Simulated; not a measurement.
`CC#N` + `CBC` → `CC#[N+][BH-](C)C`  (adduct formation)

Computed with an electronic-structure code on PBE0-D4/def2-TZVP structures; ΔE is electronic, products minus reactants. CCSD(T)/CBS is the MP2 limit (def2-TZVPP, def2-QZVPP) plus CCSD(T) − MP2 in def2-TZVPP, frozen cores. This one scheme is used for every species. DFT in def2-TZVPP. B3LYP here is the variant with VWN-RPA as its local correlation; programs differ in this.

| level | ΔE (kJ/mol) | difference from CCSD(T)/CBS |
| --- | --- | --- |
| PBE-D4 | -63.2 | -21.6 |
| BLYP-D4 | -44.6 | -3.0 |
| r2SCAN-D4 | -53.5 | -11.9 |
| B97M-V | -40.9 | 0.7 |
| r2SCANh-D4 | -51.9 | -10.3 |
| ωB97X-V | -37.6 | 4.0 |
| BLYP | -24.3 | 17.3 |
| B3LYP | -26.4 | 15.2 |
| r2SCANh | -48.6 | -7.0 |
| BHLYP | -22.7 | 18.9 |
| LC-ωPBE | -40.0 | 1.6 |
| SCS-MP2/def2-TZVPP | -37.3 | 4.3 |
| CCSD/def2-TZVPP | -32.5 | 9.1 |
| HF/def2-QZVPP | 16.8 | 58.4 |
| SCS-MP2/def2-QZVPP | -37.6 | 4.0 |
| CCSD/CBS(def2) | -33.8 | 7.8 |
| CCSD(T)/CBS | -41.6 | 0 |

Largest T1 diagnostic among the species: 0.012.

Leaving LDA and LC-ωPBE aside and taking each functional with its dispersion term where it has one, the values, not all of them listed here, spread over 29.7 kJ/mol, from PBE-D4 to B2PLYP. LDA lies −50.8 kJ/mol from PBE without D4. In def2-TZVPP, CCSD(T) changes the Hartree–Fock value by −57.1 kJ/mol (the triples alone add −7.8 kJ/mol) and MP2 changes it by −67.8 kJ/mol.

CCSD(T)/CBS has its own doubt, a few kJ/mol and more with outer-core shells, so smaller differences from it don't rank the levels.

Wall-clock times of runs on species here (6 to 16 atoms): LC-wPBE/def2-TZVPP single point (2 runs), 0.6 to 3.5 s each on 4 threads; PBE0-D4/def2-TZVP vibrational analysis (3 runs), 12 s to 4.7 min each on 2 to 4 threads. They ran on Arm Neoverse V2 or Intel Xeon Platinum 8488C (where recorded). Some hosts were shared, so the times are rough. The program was a development build.
